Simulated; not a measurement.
The cluster Si6C (the lowest singlet isomer of a short search), 7 atoms. Hardware: 4 threads of Intel Xeon Platinum 8375C on a shared host.

Correlated methods freeze 31 core orbitals.

(1) How many basis functions does each of these runs have, and roughly what does it cost? RPA@PBE/def2-TZVP, charge 0 singlet, energy, from earlier orbitals; LDA (SPW92)/def2-TZVP, charge 0 singlet, energy and forces, from earlier orbitals; PBE0-D4/def2-TZVPD, charge -1 doublet at the geometry of the charge 0 singlet, energy; CCSD(T)/def2-TZVPP, charge 0 singlet, energy, from earlier orbitals; LDA (SPW92)/def2-TZVPD, charge 0 singlet, energy, from earlier orbitals; B2PLYP/def2-TZVP, charge 0 singlet, energy, from earlier orbitals; LDA (SPW92)/def2-TZVPD, charge -1 doublet at the geometry of the charge 0 singlet, energy, from earlier orbitals; PBE-D4/def2-TZVP, charge 0 triplet at the geometry of the charge 0 singlet, energy, from earlier orbitals; B97M-V/def2-TZVP, charge 0 singlet, energy, from earlier orbitals; HF/STO-3G, charge 0 singlet, energy; PBE-D4/def2-TZVP, charge 1 doublet at the geometry of the charge 0 singlet, energy, from earlier orbitals; LDA (SPW92)/def2-TZVP, charge 1 doublet at the geometry of the charge 0 singlet, energy, from earlier orbitals.

Answers

(1) Other jobs shared the machine, so times can vary by a factor of up to 3. A dash marks memory too small to be measured apart from the calling script's.

| run | functions | fitting or Cholesky vectors | wall time | peak host memory (GiB) |
| --- | --- | --- | --- | --- |
| HF/STO-3G, charge 0 singlet, energy | 59 | 667 | 0.86 s | – |
| LDA (SPW92)/def2-TZVP, charge 0 singlet, energy and forces, from earlier orbitals | 253 | 1692 | 2.4 s | – |
| LDA (SPW92)/def2-TZVP, charge 1 doublet at the geometry of the charge 0 singlet, energy, from earlier orbitals | 253 | 1692 | 2.9 s | – |
| PBE-D4/def2-TZVP, charge 1 doublet at the geometry of the charge 0 singlet, energy, from earlier orbitals | 253 | 1692 | 5.5 s | – |
| LDA (SPW92)/def2-TZVPD, charge 0 singlet, energy, from earlier orbitals | 295 | 1824 | 5.5 s | 0.64 |
| RPA@PBE/def2-TZVP, charge 0 singlet, energy, from earlier orbitals | 253 | 1521 | 7 s | 0.74 |
| LDA (SPW92)/def2-TZVPD, charge -1 doublet at the geometry of the charge 0 singlet, energy, from earlier orbitals | 295 | 1824 | 10 s | 0.75 |
| B97M-V/def2-TZVP, charge 0 singlet, energy, from earlier orbitals | 253 | 1692 | 10 s | 0.58 |
| B2PLYP/def2-TZVP, charge 0 singlet, energy, from earlier orbitals | 253 | 1521 | 13 s | 0.82 |
| PBE-D4/def2-TZVP, charge 0 triplet at the geometry of the charge 0 singlet, energy, from earlier orbitals | 253 | 1692 | 18 s | 1 |
| PBE0-D4/def2-TZVPD, charge -1 doublet at the geometry of the charge 0 singlet, energy | 295 | 1950 | 98 s | 1.7 |
| CCSD(T)/def2-TZVPP, charge 0 singlet, energy, from earlier orbitals | 283 | 1699 | 6 min | 2.8 |
